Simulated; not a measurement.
A set of 12 reactions (group exchange), with CCSD(T)/CBS values in kJ/mol:

```
                                                                     reaction      ΔE
          `C/C(F)=[CH]/[GeH3]` + `BrC1CO1` → `[GeH3][CH]1CO1` + `C/C(F)=C/Br`    27.9
                       `CBOC=O` + `[CH3][GeH3]` → `[CH3][GeH2][CH]=O` + `CBO`    20.8
                      `N=C[SeH]` + `[SiH3][SeH]` → `[SeH][SiH2][SeH]` + `C=N`   -94.2
                                    `CC(C)S` + `C1=NCO1` → `CC1=NCO1` + `CCS`   -29.9
                    `C=N[SiH2][TeH]` + `C=CCCl` → `C=CC[TeH]` + `C=N[SiH2]Cl`   -68.7
                                  `BC(=O)OC` + `O=CCO` → `BC(=O)CO` + `COC=O`    -2.2
                       `COC(F)[SeH]` + `N[SiH2]F` → `N[SiH](F)[SeH]` + `COCF`  -116.1
`C=C[CH2][GeH3]` + `F[SiH](F)O[SiH3]` → `C=C[SiH2]O[SiH](F)F` + `[CH3][GeH3]`   -41.0
                                    `FB1CO1` + `CC(C)N` → `NB1CO1` + `CC(C)F`    16.4
                  `[CH3][GeH2][SeH]` + `C=CCCCC` → `C=CCCCCC` + `[GeH3][SeH]`    38.7
                                        `BBC` + `C=C=NCS` → `BCN=C=C` + `CBS`  -160.7
                            `Cl[SiH2]BBr` + `C=C=S` → `S=C=CBBr` + `[SiH3]Cl`   -82.4
```

Calculated with an electronic-structure code (gas phase, PBE0-D4/def2-TZVP geometries, no zero-point term in ΔE). CCSD(T)/CBS is the MP2 limit (def2-TZVPP, def2-QZVPP) plus CCSD(T) − MP2 in def2-TZVPP, frozen cores. This one scheme is used for every species. Double bonds are as drawn, so ΔE can hold a change between cis and trans. DFT in def2-TZVPP. B3LYP here is the variant with VWN-RPA as its local correlation; programs differ in this. def2 core potentials past Kr. For Br, Ge, Se, Te outer-core shells are correlated without core-valence functions, which leaves a few kJ/mol of doubt a bond. Scalar relativity is left out up to krypton. Each species was taken in one conformer, which may not be the lowest. Close contacts that the SMILES don't draw, and that count in the energies: O···B 1.73 Å in `BC(=O)CO`.

Problem. Give the mean, mean absolute and largest difference (level minus CCSD(T)/CBS, kJ/mol) for: PBE-D4, r2SCAN-D4, B3LYP-D4, ωB97X-V, ωB97M-V, B2PLYP, PBE, PBE0, B3LYP, MP2/def2-TZVPP, SCS-MP2/def2-TZVPP, MP2/def2-QZVPP, MP2/CBS(def2), CCSD/CBS(def2). (An estimate is asked.)

Solution. The program gave:
| level | mean | mean absolute | largest |
| --- | --- | --- | --- |
| PBE-D4 | 1.1 | 4.8 | 13.2 |
| r2SCAN-D4 | -0.2 | 4.6 | 10.9 |
| B3LYP-D4 | 0.4 | 4.5 | -10.0 |
| ωB97X-V | 0.7 | 4.3 | -9.6 |
| ωB97M-V | -1.0 | 3.6 | -8.1 |
| B2PLYP | 0.2 | 4.1 | -10.0 |
| PBE | 1.4 | 5.4 | 15.4 |
| PBE0 | -0.1 | 4.5 | -11.1 |
| B3LYP | 0.9 | 5.7 | 13.5 |
| MP2/def2-TZVPP | -1.3 | 4.7 | -18.1 |
| SCS-MP2/def2-TZVPP | -0.1 | 3.6 | -12.8 |
| MP2/def2-QZVPP | -1.6 | 3.8 | -16.5 |
| MP2/CBS(def2) | -1.8 | 3.6 | -15.1 |
| CCSD/CBS(def2) | -0.1 | 1.3 | 3.0 |

The largest T1 diagnostic in the set is 0.018, for `BC(=O)OC` (customary mark 0.02).

CCSD(T)/CBS is a level of theory with its own doubt, and the functionals carry their triple-zeta basis error, so these figures describe this set and don't rank the functionals.

Wall-clock times of runs on species here (5 to 21 atoms): PBE-D4/def2-TZVPP single point (47 runs), 0.65 to 12 s each on 2 to 4 threads, plus one NVIDIA H100 GPU for 3 of the runs; B3LYP-D4/def2-TZVPP single point (47 runs), 0.9 to 13 s each on 2 to 4 threads, plus one NVIDIA H100 GPU for 3 of the runs; wB97X-V/def2-TZVPP single point (47 runs), 1.9 to 12 s each on 2 to 4 threads, plus one NVIDIA H100 GPU for 3 of the runs; MP2/def2-QZVPP single point (44 runs), 6.5 to 35 s each on 2 to 4 threads, plus one NVIDIA H100 GPU for 3 of the runs; CCSD(T)/def2-QZVPP single point (3 runs), 21 to 40 s each on 2 to 4 threads; PBE0-D4/def2-TZVP vibrational analysis (38 runs), 11 s to 3.8 min each on 2 to 4 threads. They ran on various AMD EPYC, Arm Neoverse and Intel Xeon processors (where recorded). Some hosts and some GPUs were shared, so the times are rough. The program was a development build.
